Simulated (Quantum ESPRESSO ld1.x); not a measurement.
The run below uses ld1.x (Quantum ESPRESSO 7.5).

```
 &input
    zed=84.0,
    iswitch=1,
    rel=2,
    dft='BLYP',
    config='[Ar] 3d10 4s2',
    rel_dist='average',
    verbosity='high',
    lsmall=.true.,
    prefix='ld1',
    max_out_wfc=37,
    file_charge='ld1.rho',
 /
```

Command: `OMP_NUM_THREADS=1 ld1.x < ld1.in > ld1.out`

It prints, in part:

```
     Program LD1 v.7.5 starts

     --------------------------- All-electron run ----------------------------

     dirac relativistic calculation

     atomic number is 84.00
     dft =BLYP   lsd =0 sic =0 latt =0  beta=0.20 tr2=1.0E-14
     Exchange-correlation= BLYP
                           (   1   3   1   3   0   0   0)
     mesh =2131 r(mesh) = 100.40211 a.u. xmin = -8.00 dx = 0.00800
     1 Ry =  13.60569312 eV, c = 137.03599908

     n l j   nl                  e(Ry)          e(Ha)          e(eV)
     Spin orbit split results
     1 0 0.5 1S 1( 2.00)   -7072.260462482   -3536.130231241 -96223.0055384
     2 0 0.5 2S 1( 2.00)   -1457.589828047    -728.794914023 -19831.5198996
     2 1 0.5 2P 1( 2.00)   -1410.734703867    -705.367351934 -19194.0234588
     2 1 1.5 2P 1( 4.00)   -1229.207845286    -614.603922643 -16724.2247273
     3 0 0.5 3S 1( 2.00)    -511.254374766    -255.627187383  -6955.9701309
     3 1 0.5 3P 1( 2.00)    -490.711699354    -245.355849677  -6676.4727933
     3 1 1.5 3P 1( 4.00)    -448.068313615    -224.034156807  -6096.2799732
     3 2 1.5 3D 1( 4.00)    -415.687812114    -207.843906057  -5655.7208066
     3 2 2.5 3D 1( 6.00)    -406.523049471    -203.261524735  -5531.0278585
     4 0 0.5 4S 1( 2.00)    -252.452926149    -126.226463074  -3434.7970412
     Averaged results
     1 0     1S 1( 2.00)   -7072.260462482   -3536.130231241 -96223.0055384
     2 0     2S 1( 2.00)   -1457.589828047    -728.794914023 -19831.5198996
     2 1     2P 1( 6.00)   -1289.716798147    -644.858399073 -17547.4909712
     3 0     3S 1( 2.00)    -511.254374766    -255.627187383  -6955.9701309
     3 1     3P 1( 6.00)    -462.282775528    -231.141387764  -6289.6775799
     3 2     3D 1(10.00)    -410.188954528    -205.094477264  -5580.9050378
     4 0     4S 1( 2.00)    -252.452926149    -126.226463074  -3434.7970412

     final scf error:  4.3E-16 reached in  19 iterations

     Etot =  -39928.996749 Ry,  -19964.498374 Ha, -543261.676473 eV

     Ekin =   47618.399000 Ry,   23809.199500 Ha,  647881.323799 eV
     Encl =  -93869.893954 Ry,  -46934.946977 Ha,-1277164.970621 eV
     Eh   =    6902.174810 Ry,    3451.087405 Ha,   93908.872342 eV
     Exc  =    -579.676605 Ry,    -289.838302 Ha,   -7886.901993 eV
```

Run on one thread of a shared host, so times are rough (Intel(R) Xeon(R) Processor @ 2.60GHz): 0.52 s of CPU time, 1.2 s wall, 19 iterations on 2131 mesh points.
